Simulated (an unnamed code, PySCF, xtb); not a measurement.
Energy difference R1 → P1 + P2, each structure at its B3LYP-D3(BJ)/def2-TZVP stationary point, reached from a drawn start (curvature not checked).
R1, H9NOSi2 (SMILES O.[SiH3]N[SiH3]) (charge 0, multiplicity 1):
```xyz
13

Si     1.36497    -0.94158     0.44137
N      0.15675    -0.32065    -0.65131
Si    -1.57076    -0.49080    -0.48913
H      2.65863    -0.29610     0.13320
H      0.92220    -0.60981     1.81340
H      1.53376    -2.41313     0.34859
H      0.47659    -0.20857    -1.60622
H     -2.05222    -1.86202    -0.79007
H     -2.22886     0.45595    -1.41419
H     -1.90836    -0.17740     0.91670
O      0.32478     2.61163     0.24019
H      0.29247     1.70262    -0.09684
H      0.03015     2.54987     1.15431
```
P1: H4OSi (SMILES O[SiH3]), charge 0, multiplicity 1.
P2: H5NSi (SMILES N[SiH3]), charge 0, multiplicity 1.

P less R. No zero-point or thermal terms. One arrangement of each flexible species, with no search for the lowest. No counterpoise correction.

Cores are frozen in the correlated methods. CBS(a, b) extrapolates the correlation energy as X⁻³ and adds the Hartree–Fock energy of set b.

Codes used: unnamed code (Gaussian orbitals); PySCF for the D3/D4 terms; xtb for the GFN methods. All values are computed, each at the level named.

The comparison value is -2.84 kcal/mol (MP2/CBS(aug-cc-pV(T+d)Z, aug-cc-pV(Q+d)Z) + ΔCCSD(T)/aug-cc-pV(D+d)Z). It is a level with limits of its own, not the exact answer.

Task: Order these levels by how close they come to the comparison value for the reaction energy, closest first: GFN2-xTB, BHLYP/def2-TZVPPD, PBE0-D4/def2-TZVPPD, BLYP/def2-TZVPPD, revPBE-D4/def2-TZVPPD. Give each level's value less the comparison value.

Result: PBE0-D4/def2-TZVPPD (1.15 kcal/mol), revPBE-D4/def2-TZVPPD (2.17 kcal/mol), BHLYP/def2-TZVPPD (-3.80 kcal/mol), BLYP/def2-TZVPPD (-4.04 kcal/mol), GFN2-xTB (-9.78 kcal/mol)

The unnamed code is a quantum-chemistry and plane-wave program.
